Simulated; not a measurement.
Li⁺ ··· C2H7N

The pair of Li⁺ (SMILES [Li+], atom 1) and C2H7N (SMILES CNC, atoms 2–11), both closed shells, in one local arrangement (a lower one may exist), relaxed at PBE0-D4/def2-TZVP:

```
11
angstrom
Li 0.0030 2.0798 -0.9994
C 1.0669 -0.4806 -0.4278
N 0.1617 0.5256 0.1600
C -1.1634 -0.0593 0.4419
H 2.0666 -0.0617 -0.5530
H 0.6893 -0.7894 -1.4049
H 1.1416 -1.3733 0.1995
H 0.5617 0.7919 1.0567
H -1.6449 -0.3485 -0.4946
H -1.7960 0.6680 0.9532
H -1.0865 -0.9524 1.0684
```

Program: an electronic-structure code. Basis: def2-TZVPPD, with def2-QZVPPD for the basis limit. Cores are frozen in the correlated methods. The outer core shell of Li, Na, Mg and K is correlated. B3LYP uses VWN-RPA correlation. Extrapolation: Hartree–Fock as exp(−7.88 √X), correlation as X^−2.97. Interaction energies count from these two fragments, frozen as in the pair, with the counterpoise correction; negative means bound.

(1) What is the interaction energy by CCSD(T) at an estimated basis limit (MP2 extrapolated from triple and quadruple zeta, plus CCSD(T) − MP2 in triple zeta)? (An estimate is asked for; the value comes from the calculation.)

(2) Which atoms make the shortest contact between the fragments?

T1 diagnostic: at most 0.009.

Answers

(1) The calculation gives: -176.0 kJ/mol. Hartree–Fock alone gives -178.3 kJ/mol at the basis limit. It counts from the two fragments frozen as in the pair.

The same quantity by other methods in triple zeta, and each one's difference from that estimate:
| method | E_int (kJ/mol) | difference |
| --- | --- | --- |
| PBE-D4 | -178.2 | -2.2 |
| revPBE-D4 | -173.4 | 2.6 |
| BLYP-D4 | -177.8 | -1.8 |
| r2SCAN-D4 | -170.2 | 5.8 |
| B97M-V | -170.3 | 5.7 |
| PBE0-D4 | -181.5 | -5.5 |
| B3LYP-D4 | -181.8 | -5.8 |
| HSE06-D4 | -181.4 | -5.4 |
| wB97X-V | -178.6 | -2.6 |
| wB97M-V | -177.8 | -1.8 |
| B2PLYP | -178.5 | -2.5 |
| HF | -177.0 | -1.0 |
| MP2 | -172.7 | 3.3 |
| CCSD | -173.7 | 2.3 |
| CCSD(T) | -172.4 | 3.6 |
Differences are method less estimate.

(2) Li1 and N3, 1.95 Å apart.

Energy to bend the free fragments (PBE0-D4 minima) into their shapes in the pair, CCSD(T)/def2-TZVPPD: C2H7N 1.0 kJ/mol. This must be added to the interaction energy to get the binding energy from relaxed fragments.

Basis-set superposition shift (counterpoise-corrected less uncorrected): CCSD(T) 1.6; MP2 1.5; HF 0.1; PBE0-D4 0.2; wB97M-V 0.3 kJ/mol.

For scale, one of the runs: CCSD(T)/def2-TZVPPD, 252 basis functions, launched by `dft run in.yaml --threads 4 --pin off --events-out ev --progress --plain --max-ram 9574MiB`. Time: 87 s of wall clock on 4 CPU threads of an Arm Neoverse V1; the host was shared. Peak host memory: 5.8 GiB.
